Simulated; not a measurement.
Correlation energies from several functionals, in hartree. Species: Tc13+ [Ar] 3d10 4s2; K4+ [Ne] 3s2 3p3. All-electron calculation, non-relativistic Kohn-Sham, exchange-only PBE, spin-polarised, spherical densities, point nucleus. Program: a radial shooting solver on a logarithmic mesh with Libxc functionals. Every spin shell is full or empty, so the densities are truly spherical. Functionals are evaluated on that one density, not self-consistently.

| functional | Tc13+ | K4+ |
|---|---|---|
| PW92 | -3.1756 | -1.2613 |
| VWN5 | -3.1895 | -1.2678 |
| PZ | -3.1772 | -1.2544 |
| PBEsol | -1.8332 | -0.67426 |
| LYP | -1.5991 | -0.63283 |
| P86 | -1.8605 | -0.65866 |
| PW91 | -1.7633 | -0.63746 |
| AM05 | -2.9405 | -1.1446 |
| OP (B88) | -1.5563 | -0.60514 |
| TPSS | -1.6012 | -0.57893 |
| revTPSS | -1.6180 | -0.59191 |
| r2SCAN | -1.6178 | -0.57967 |
| B95 | -2.0590 | -0.69730 |
| Tao-Mo | -1.5353 | -0.52688 |

Timing: of two timed runs behind this, the shorter took 0.12 s of wall time and the longer 0.16 s, on one thread of AMD EPYC 7R43. The hosts were shared, so the times are rough.
